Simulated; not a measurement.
Ionisation ladder of germanium, from Ge XXIII to Ge XXXII. Each ion is in the ground configuration listed by NIST, and IE = E(next ion) - E(this ion), with E = 0 for the bare nucleus. Method: scalar-relativistic Kohn-Sham, PBE, spin-polarised, spherical densities, finite nucleus; open shells are filled with parallel spins first; Fermi nuclear charge, rms radius 4.0742 fm; computed with a radial shooting solver on a logarithmic mesh with Libxc functionals.

species    configuration  E (hartree)  IE, Delta-SCF (eV)  IE, NIST (eV)       kind  error (eV)
Ge XXIII            [Ne]  -1804.00741              2189.9         2178.2       exp.       +11.7
Ge XXIV     [He] 2s2 2p5  -1723.52833              2311.7           2304  semi-emp.        +7.7
Ge XXV      [He] 2s2 2p4  -1638.57440              2432.8           2439  semi-emp.        -6.2
Ge XXVI     [He] 2s2 2p3  -1549.17044              2599.8           2575  semi-emp.       +24.8
Ge XXVII    [He] 2s2 2p2  -1453.62873              2730.4           2737  semi-emp.        -6.7
Ge XXVIII   [He] 2s2 2p1  -1353.28864              2860.0           2882  semi-emp.       -21.9
Ge XXIX         [He] 2s2  -1248.18695              3072.4           3074  semi-emp.        -1.6
Ge XXX          [He] 2s1  -1135.27891              3199.1         3194.3     theory        +4.8
Ge XXXI             [He]  -1017.71467             13571.2        13557.4     theory       +13.8
Ge XXXII             1s1   -518.98279             14122.2        14119.4     theory        +2.8

Reference values: NIST Atomic Spectra Database (exp. = measured, semi-emp. = semi-empirical, theory = theoretical value adopted there). The ionisation energy per charge of the ion left behind rises most, in proportion, at Ge XXXI ([He]), from 106.64 to 437.78 eV. Against the entries that are not theoretical the mean signed error is +0.1 % and the largest +1.0 %. Open shells are spherical and high-spin; term and fine-structure splittings are not resolved.

Run times: 10 timed runs behind this needed 0.03 to 0.08 s of wall time each (median 0.07 s), on one thread (processor not recorded).
